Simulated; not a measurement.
Caution: the restricted solution is unstable towards spin-unrestricted or complex orbitals, so a lower solution exists and this singlet may not be the ground state.  By single points with PBE0-D3(BJ)/def2-SVP this is an excited spin state. Its broken-symmetry solution at this geometry lies 1.25 eV above the relaxed state of multiplicity 3. The geometry has D2d symmetry (within 0.05 Å) and had no frequency check at the DFT level, so a distortion to lower symmetry isn't ruled out.

Cartesian coordinates (Å):
```xyz
17

Cr     0.0000     0.0000     0.0000
C      0.5803     1.6583    -0.8127
C      1.5487    -0.5815     1.0053
C     -0.5660    -1.3065    -1.3116
C     -1.5629     0.2297     1.1190
H      1.3553     1.5999    -1.6061
H      0.7556     2.5253    -0.1411
H     -0.4342     1.7544    -1.2893
H      1.8397     0.0162     1.8951
H      2.4408    -0.9085     0.4302
H      0.9668    -1.4851     1.3375
H     -0.7483    -2.3433    -0.9577
H      0.4547    -1.2461    -1.7806
H     -1.3309    -0.9937    -2.0536
H     -1.8641    -0.6224     1.7646
H     -2.4482     0.7266     0.6685
H     -0.9874     0.9766     1.7324
```
Charge 0, spin multiplicity 1.

**Question.** What is the computed HOMO–LUMO gap, dipole moment, LUMO, total energy and fall of the energy when the singlet is solved spin-unrestricted (PBE0-D3(BJ)/def2-SVP // PBE-D3(BJ)/def2-SVP)?

**Answer.** 
```yaml
HOMO–LUMO gap: 3.58 eV
dipole_moment: 0.00 D
LUMO: -1.95 eV
total_energy: -1203.3153 Ha
fall_of_the_energy_when_the_singlet_is_solved_spin_unrestricted: 0.698 eV
```
